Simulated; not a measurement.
A nudged elastic band was laid between two geometries of AlH₇N₂S (11 atoms, charge 0, multiplicity 1).

These are results of an electronic-structure code, UKS B3LYP-D4/6-31G*, not measurements.

- movable images: 5
- climbing image: yes
- spring: 5.0 eV/Å²
- optimiser: quadratic models (default)
- start path: through a guess of the saddle point
- force threshold: 0.05 eV/Å
- iteration limit: 60
- end points: relaxed

Initial state:

```xyz
11
Properties=species:S:1:pos:R:3
Al 0.270 -0.618 -0.194
H 1.186 -0.753 -1.487
N 1.046 -0.703 1.423
N -1.508 -0.875 -0.370
H 1.069 2.663 -0.517
S -0.116 2.046 -0.313
H 2.044 -0.812 1.552
H 0.568 -0.844 2.304
H -2.145 -1.002 0.406
H -1.911 -1.283 -1.205
H -0.503 2.181 -1.598
```

Final state:

```xyz
11
Properties=species:S:1:pos:R:3
Al -0.372 0.096 0.527
H 2.165 0.230 -2.265
N 0.787 -0.561 1.699
N -1.604 -0.914 -0.263
H 1.864 0.754 -1.829
S -0.256 2.256 0.082
H 1.629 -0.084 1.994
H 0.699 -1.451 2.173
H -1.589 -1.925 -0.288
H -2.435 -0.563 -0.722
H -0.887 2.161 -1.109
```

Task: Which bonds break or form, and what moves?

Result: Bonds broken: Al1–H2, H5–S6. Bonds formed: H2–H5. AlH7N2S becomes AlH5N2S + H2.

Task: Give the energies along the band, and the barrier.

Result: It converged. The highest image is number 3 of 0 to 6, 0.71 eV above the first end and 1.44 eV above the last; the last end lies 0.73 eV below the first. A vibrational analysis at the climbing image gives one clearly imaginary mode, 1054i cm⁻¹: a first-order saddle point. The orbitals stay closed-shell, which can raise the energy where a bond breaks towards radicals; this wasn't checked here.

```
image  path coordinate (Å)  energy (eV)  Al1–H2 (Å)  H5–S6 (Å)  H2–H5 (Å)
    0                 0.00         0.00        1.59       1.35       3.55
    1                 1.01         0.04        1.59       1.35       3.03
    2                 2.03         0.18        1.60       1.35       2.33
    3                 3.04         0.71        1.72       1.58       1.18
    4                 4.01        -0.45        2.36       2.51       0.75
    5                 4.99        -0.70        3.05       3.01       0.74
    6                 5.96        -0.73        3.78       3.23       0.75
```

Task: What is the geometry of the highest image?

Result: 
```xyz
11
Properties=species:S:1:pos:R:3
Al 0.144 -0.222 0.053
H 1.346 -0.010 -1.154
N 1.039 -0.666 1.526
N -1.468 -0.854 -0.376
H 0.991 1.108 -1.036
S 0.029 2.206 -0.418
H 2.047 -0.719 1.593
H 0.613 -0.777 2.437
H -1.684 -1.844 -0.396
H -2.233 -0.322 -0.768
H -0.824 2.100 -1.462
```

Task: What are the harmonic wavenumbers there?

Result: 1054i, 114, 154, 196, 233, 270, 284, 311, 344, 370, 545, 635, 699, 709, 754, 893, 1004, 1279, 1323, 1603, 1610, 1638, 2671, 3571, 3576, 3663, 3668 cm⁻¹.

Time of the run: 3 min on 2 threads of Intel(R) Xeon(R) 6975P-C (Granite Rapids) (shared host), peak memory 0.26 GiB.
